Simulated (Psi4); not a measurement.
The Psi4 input:
```
memory 2 GB

molecule mol {
0 2
Si    0.305349    0.301083    0.303222
Cl   -0.851349   -0.875891    1.477321
Cl    1.471334   -0.855542   -0.881862
Cl   -0.871449    1.483482   -0.845170
}

set {
  basis sto-3g
  reference uhf
}

energy('ccsd(t)')
print_variables()
```

**Question.** What does this run give for the number of basis functions, SCF-reference <S^2>, MP2 correlation energy, coupled-cluster correlation energy (without the perturbative part), total energy?

**Answer.** 
| Quantity | Result |
|---|---|
| number of basis functions | 36 |
| SCF-reference <S^2> | 0.753 |
| MP2 correlation energy | -0.0411 Eh |
| coupled-cluster correlation energy (without the perturbative part) | -0.0508 Eh |
| total energy | -44885.5093 eV |

These values belong to the state on which the SCF converged, which isn't shown to be the lowest.
